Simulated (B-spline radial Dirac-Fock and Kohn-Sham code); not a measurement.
**Magnetic form factor of the 4d shell of Fr⁴⁶⁺**

System: the Fr⁴⁶⁺ ion in the configuration [Kr] 4d5.

Level of theory: Dirac-Fock orbitals of the configuration average with a finite nucleus; a radial B-spline solver. ⟨j_K⟩ is the integral of the 4d radial density with the spherical Bessel function j_K(4πsr), s = sin θ/λ.

```
s (Å⁻¹)    ⟨j0⟩    ⟨j2⟩    ⟨j4⟩
      0  1.0000  0.0000  0.0000
   0.05  0.9976  0.0010  0.0000
    0.1  0.9905  0.0038  0.0000
   0.15  0.9787  0.0085  0.0000
    0.2  0.9625  0.0149  0.0001
   0.25  0.9419  0.0230  0.0002
    0.3  0.9173  0.0325  0.0004
   0.35  0.8890  0.0434  0.0007
    0.4  0.8572  0.0555  0.0012
   0.45  0.8224  0.0685  0.0019
    0.5  0.7849  0.0822  0.0028
    0.6  0.7038  0.1108  0.0055
    0.7  0.6172  0.1396  0.0095
    0.8  0.5286  0.1669  0.0151
    0.9  0.4413  0.1909  0.0223
      1  0.3581  0.2106  0.0310
    1.1  0.2813  0.2250  0.0411
    1.2  0.2127  0.2336  0.0522
    1.4  0.1041  0.2334  0.0759
    1.6  0.0347  0.2128  0.0984
```

Radial moments of the shell: ⟨r²⟩ = 0.1294, ⟨r⁴⟩ = 0.02444, ⟨r⁶⟩ = 0.006056 in powers of bohr.

Values without a named source are computed, but for edge energies of neutral atoms, which are taken from tables.
